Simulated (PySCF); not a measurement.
F2H4SSi2, SMILES S([SiH2]F)[SiH2]F. Heavy atoms are numbered as in [SiH2:1]([F:2])[S:3][SiH2:4][F:5]. Hydrogens are named by the atom that carries them.

Geometry: TPSSh-D3(BJ)/def2-SVP. One conformer was computed; it need not be the lowest.

Level of theory: PBE/def2-TZVP run with PySCF.

ESP charges are fitted to the potential on shells at 1.4 to 2.0 van der Waals radii. Atomic charges (e), one atom of each kind:

```json
[
 {"atom": "Si1 (SiH2)", "Löwdin": "-0.09", "meta-Löwdin": "0.83", "ESP fit": "0.31", "IAO": "0.96", "Mulliken": "0.44"},
 {"atom": "F2", "Löwdin": "0.00", "meta-Löwdin": "-0.48", "ESP fit": "-0.21", "IAO": "-0.52", "Mulliken": "-0.28"},
 {"atom": "S3", "Löwdin": "0.32", "meta-Löwdin": "-0.36", "ESP fit": "-0.18", "IAO": "-0.40", "Mulliken": "-0.26"},
 {"atom": "H on Si1", "Löwdin": "-0.03", "meta-Löwdin": "-0.09", "ESP fit": "-0.02", "IAO": "-0.13", "Mulliken": "-0.01"}
]
```

### Question
Give the Mayer and Wiberg (Löwdin basis) orders of the bonds. (The exact figures need the calculation; the answer reports its results.)

### Answer

```tsv
bond	Mayer	Wiberg
Si1–F2	1.14	1.75
Si1–S3	1.15	1.56
S3–Si4	1.15	1.56
Si4–F5	1.14	1.75
```
